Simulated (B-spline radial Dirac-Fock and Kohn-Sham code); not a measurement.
**Form factor and incoherent scattering function of Mt⁷⁸⁺**

System: meitnerium as Mt⁷⁸⁺ in the configuration [Ar] 3d10 4s2 4p1 (predicted ground configuration).

Input file task.json (cfg lists n, l and occupation; rrms is the nuclear radius in fm):

```json
{"items": [{
  "Z": 109,
  "q": 78,
  "cfg": [[1, 0, 2], [2, 0, 2], [2, 1, 6], [3, 0, 2], [3, 1, 6], [3, 2, 10], [4, 0, 2], [4, 1, 1]],
  "A": 277,
  "rrms": 6.0196,
  "do": ["scatter"],
  "s": [0.0, 0.05, 0.1, 0.15, 0.2, 0.25, 0.3, 0.35, 0.4, 0.45, 0.5, 0.6, 0.7, 0.8, 0.9, 1.0, 1.1, 1.2, 1.4, 1.6, 1.8, 2.0, 2.5, 3.0, 3.5, 4.0, 5.0, 6.0],
  "pz": [0, 0.1, 0.14, 0.2, 0.27, 0.38, 0.54, 0.75, 1.1, 1.5, 2.1, 2.9, 4.0, 5.6, 7.9, 11.0, 15.0, 22.0, 30.0, 42.0, 59.0],
  "hv_scatter": [1000, 2000, 8047.8, 10000, 17479.3, 50000, 100000, 1000000]
}]}
```

Command: `python xray_run.py task.json out`

Level of theory: Dirac-Fock densities; a radial finite-basis atomic code. f₀ is the Fourier transform of the spherical electron density, S the Waller-Hartree incoherent function, and s = sin θ/λ.

```csv
s (Å⁻¹),f₀,S
0,31.000,0.000
0.05,30.992,0.009
0.1,30.967,0.036
0.15,30.926,0.081
0.2,30.868,0.144
0.25,30.794,0.224
0.3,30.705,0.321
0.35,30.599,0.434
0.4,30.479,0.562
0.45,30.343,0.706
0.5,30.192,0.863
0.6,29.849,1.216
0.7,29.453,1.614
0.8,29.008,2.049
0.9,28.519,2.514
1,27.990,3.001
1.1,27.427,3.503
1.2,26.835,4.015
1.4,25.583,5.047
1.6,24.273,6.067
1.8,22.940,7.058
2,21.612,8.014
2.5,18.455,10.248
3,15.669,12.267
3.5,13.306,14.069
4,11.344,15.664
5,8.465,18.385
6,6.703,20.645
```

f₀ starts at the number of electrons, 31, and has fallen to half at s ≈ 3.04 Å⁻¹. The sum of ⟨r²⟩ over the electrons is 0.4492 bohr².

Values without a named source are computed, but for edge energies of neutral atoms, which are taken from tables.
